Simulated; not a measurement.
Reaction (formal exchange of groups at the Si–H bond): `O[SiH2]C[SiH](O)F` + `CN(C)CO` → `O[SiH](O)C[SiH](O)F` + `CN(C)C`

Calculated with an electronic-structure code (gas phase, PBE0-D4/def2-TZVP geometries, no zero-point term in ΔE). CCSD(T)/CBS is the MP2 limit (def2-TZVPP, def2-QZVPP) plus CCSD(T) − MP2 in def2-TZVPP, frozen cores. Functionals use def2-TZVPP. B3LYP here is the variant with VWN-RPA as its local correlation; programs differ in this. One conformer a species, not always the lowest.

CCSD(T)/CBS gives -45.0 kcal/mol.

**Question.** Another level gave -44.7 kcal/mol. Which?
A. ωB97M-V/def2-TZVPP
B. B3LYP/def2-TZVPP
C. PBE-D4/def2-TZVPP
D. MP2/def2-TZVPP

**Answer.** A. ωB97M-V -44.7, B3LYP -43.5, PBE-D4 -42.2, MP2/def2-TZVPP -46.0 kcal/mol.

Largest T1 diagnostic among the species: 0.012.

From PBE to PBE0 (25 % exact exchange), in def2-TZVPP and without D4, ΔE moves by −1.0 kcal/mol. The D4 term adds −0.7 kcal/mol with B3LYP and −0.4 kcal/mol with PBE0; it sums over pairs of atoms, weighted by their polarisabilities, and B3LYP, whose exchange is more repulsive, gets the larger term.

CCSD(T)/CBS has its own doubt, a few kJ/mol and more with outer-core shells, so smaller differences from it don't rank the levels.

Wall-clock times of runs on species here (13 to 14 atoms): PBE-D4/def2-TZVPP single point (4 runs), 2.5 to 4.5 s each on 2 to 4 threads, plus one NVIDIA H100 GPU for 2 of the runs; PBE0-D4/def2-TZVP vibrational analysis (2 runs), 2.4 to 3.4 min each on 4 threads. They ran on various AMD EPYC and Intel Xeon processors. The hosts and some GPUs were shared with other jobs. The program was a development build.
